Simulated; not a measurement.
U, configuration [Rn] 5f3 6d1 7s2. Calculated with a radial shooting solver on a logarithmic mesh with Libxc functionals: Dirac Kohn-Sham, PBE, spin-unpolarised, spherical densities, point nucleus; open shells are shared between the two j in proportion to 2j + 1.

Spin-orbit splittings of the eigenvalues, e(l+1/2) - e(l-1/2), with zeta = 2 splitting/(2l+1) and mean radii in bohr:

shell	occ.	splitting (eV)	zeta (eV)	<r> j=l-1/2	<r> j=l+1/2
2p	6	3830	2553	0.04576	0.05599
3p	6	882.5	588.3	0.1382	0.1566
3d	10	178.9	71.57	0.1351	0.1405
4p	6	230.1	153.4	0.3183	0.3548
4d	10	42.28	16.91	0.3517	0.3626
4f	14	11.01	3.146	0.3521	0.3575
5p	6	54.36	36.24	0.6950	0.7740
5d	10	8.055	3.222	0.8681	0.8963
5f	3	0.8290	0.2369	1.478	1.535
6p	6	8.863	5.909	1.651	1.893
6d	1	0.4907	0.1963	3.161	3.390

Timing: the run behind this took 0.22 s of wall time on one thread (processor not recorded).
